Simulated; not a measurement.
Family: H-ended zinc-blende AlP [110] rods of face-fused cages. Isolated molecules, 0 K electronic values unless said otherwise. Each species was relaxed from one start; no search for lower structures was made at this level.

These are PBE-D3(BJ)/def2-SVP values and carry that method's errors.

| species | HOMO–LUMO gap (eV) | dipole moment (D) |
|---|---|---|
| Al7P7H20 rod of 2 cages | 4.17 | 7.46 |
| Al11P11H28 rod of 4 cages | 3.31 | 15.58 |
| Al15P15H36 rod of 6 cages | 2.49 | 27.09 |
| Al19P19H44 rod of 8 cages | 1.22 | 52.77 |
| Al23P23H52 rod of 10 cages | 0.81 | 68.41 |
